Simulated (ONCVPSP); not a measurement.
# scandium (Sc) ONCV: all-electron and pseudo phase curves

* Element: Sc (Z = 21)
* Generator: ONCVPSP 4.0.1
* Type: optimised norm-conserving Vanderbilt (ONCV)
* Functional: PBE
* Relativity: scalar-relativistic
* Frozen core: [Ne] 3s2
* Valence charge: 9
* Reference configuration: 3p6 3d1 4s2
* Partial waves: 4s: rc 3.05 bohr, ncon 3, nbas 6, qcut 2.3 1/bohr, 2 projectors, debl 1 Ha; 3p: rc 1.35 bohr, ncon 4, nbas 8, qcut 11.3 1/bohr, 2 projectors, debl 0.9 Ha; 3d: rc 1.55 bohr, ncon 4, nbas 8, qcut 8.8 1/bohr, 2 projectors, debl 0.7 Ha; f scattering state at 0.27 Ha: rc 2.95 bohr, ncon 5, nbas 9, qcut 4.2 1/bohr, 3 projectors, debl 1.3 Ha
* Local potential: polynomial inside 1.10 bohr (lpopt 5, dvloc0 2 Ha)
* Core correction: polynomial model core, fcfact 0.2

In the p channel the program set the typed energies aside and used -1.236, 0.250 Ha.

The phase is arctan(r·R′/R) of the radial function R(r), unwrapped; energies in Ha, scanned from -3 to 5 Ha. A pole is an energy at which the radial function vanishes at the test radius. The pseudo phase is shifted by a multiple of π to meet the all-electron one at the reference energy, and phase errors are pseudo minus all-electron; the curves can meet again beyond the range given. Levels narrower than the energy grid can be missing from the lists of poles.

```
channel  radius (bohr)  reference energy (Ha)  poles, all-electron      poles, pseudo  unbroken range about the reference energy with phases within 0.05 rad  phase error 1 Ha above the reference energy (rad)
      s           3.09                  -0.15    -2.02, 0.64, 3.67  -1.97, 0.64, 2.87                                                            -2.0 to 1.6                                             -0.000
      p           1.37                  -1.24                 0.52               0.52                                                        the whole range                                             -0.000
      d           1.57                  -0.12                 0.98               0.98                                                        the whole range                                             +0.000
      f           3.00                   0.27           1.67, 4.18         1.67, 4.18                                                        the whole range                                             +0.000
```

Note: ghosts flagged at negative energy: s at -53.9 eV; no localised positive-energy state flagged. A true bound ghost makes a file unfit for plane-wave use.

Phases in the s channel:

| E (Ha) | all-electron | pseudo |
| --- | --- | --- |
| -2.98 | 1.405 | 1.407 |
| -2.76 | 1.396 | 1.398 |
| -2.54 | 1.385 | 1.388 |
| -2.32 | 1.371 | 1.375 |
| -2.10 | 1.338 | 1.358 |
| -1.88 | -1.784 | -1.792 |
| -1.66 | -1.814 | -1.818 |
| -1.44 | -1.846 | -1.848 |
| -1.22 | -1.889 | -1.891 |
| -1.00 | -1.955 | -1.957 |
| -0.78 | -2.070 | -2.072 |
| -0.56 | -2.321 | -2.323 |
| -0.34 | -3.028 | -3.029 |
| -0.12 | -4.017 | -4.016 |
| 0.10 | -4.416 | -4.416 |
| 0.32 | -4.582 | -4.582 |
| 0.54 | -4.678 | -4.678 |
| 0.76 | -4.749 | -4.749 |
| 0.98 | -4.817 | -4.817 |
| 1.20 | -4.900 | -4.901 |
| 1.42 | -5.034 | -5.043 |
| 1.64 | -5.364 | -5.438 |
| 1.86 | -6.473 | -6.796 |
| 2.08 | -7.325 | -7.469 |
| 2.30 | -7.567 | -7.659 |
| 2.52 | -7.672 | -7.752 |
| 2.74 | -7.731 | -7.817 |
| 2.96 | -7.772 | -7.880 |
| 3.18 | -7.802 | -7.966 |
| 3.40 | -7.827 | -8.187 |
| 3.62 | -7.849 | -9.874 |
| 3.84 | -7.870 | -10.697 |
| 4.06 | -7.892 | -10.832 |
| 4.28 | -7.916 | -10.890 |
| 4.50 | -7.944 | -10.925 |
| 4.72 | -7.982 | -10.950 |
| 4.94 | -8.041 | -10.970 |

Time and hardware: the ONCVPSP run behind this took 4.2 s of wall time on one thread (processor not recorded).
